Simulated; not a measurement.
AlClH6OSi2. The species carries charge 0 and has multiplicity 1. The bonds changed during the relaxation, so this is another structure than the one it started from.

```json
{"atom": "O1", "x (Å)": "-1.369", "y (Å)": "-1.359", "z (Å)": "1.091"}
{"atom": "Si2", "x (Å)": "-0.087", "y (Å)": "-1.828", "z (Å)": "0.169"}
{"atom": "Si3", "x (Å)": "0.944", "y (Å)": "0.106", "z (Å)": "-0.662"}
{"atom": "Al4", "x (Å)": "0.238", "y (Å)": "2.234", "z (Å)": "0.197"}
{"atom": "Cl5", "x (Å)": "-0.721", "y (Å)": "1.113", "z (Å)": "-1.746"}
{"atom": "H6", "x (Å)": "-1.318", "y (Å)": "-0.511", "z (Å)": "1.538"}
{"atom": "H7", "x (Å)": "0.931", "y (Å)": "-2.580", "z (Å)": "0.958"}
{"atom": "H8", "x (Å)": "-0.618", "y (Å)": "-2.719", "z (Å)": "-0.892"}
{"atom": "H9", "x (Å)": "1.959", "y (Å)": "-0.137", "z (Å)": "-1.724"}
{"atom": "H10", "x (Å)": "0.893", "y (Å)": "3.591", "z (Å)": "-0.271"}
{"atom": "H11", "x (Å)": "-0.852", "y (Å)": "2.090", "z (Å)": "1.344"}
```

**Question.** List the harmonic frequencies (cm⁻¹, unscaled) at PBE0-D4/def2-TZVP. (An estimate is asked.)

**Answer.** Computed: 32, 58, 96, 172, 206, 221, 349, 362, 396, 421, 467, 497, 573, 641, 680, 722, 740, 802, 872, 927, 952, 1903, 1953, 2187, 2206, 2234, 3895.

**Question.** Is this a minimum?

**Answer.** Yes, all 27 modes are real.

**Question.** Give the ideal-gas thermochemistry at 298.15 K and 1 bar (rigid rotor, harmonic oscillator; point group C1, symmetry number 1).

**Answer.** Zero-point energy 146.9 kJ/mol; H(298) − E = 174.6 kJ/mol; entropy 409.3 J/(mol·K), of which translation 170.5, rotation 120.9, vibration 117.8; G(298) − E = 52.6 kJ/mol. Modes under 100 cm⁻¹ are hindered rotations or soft bends, so the harmonic entropy is rough.

Wall-clock times of runs on this molecule (11 atoms): PBE0-D4/def2-TZVP relaxation, 54 s; PBE0-D4/def2-TZVP vibrational analysis, 2.8 min. They ran on 4 threads of AMD EPYC 7B13. The hosts were shared, so the times are rough. The program was a development build.
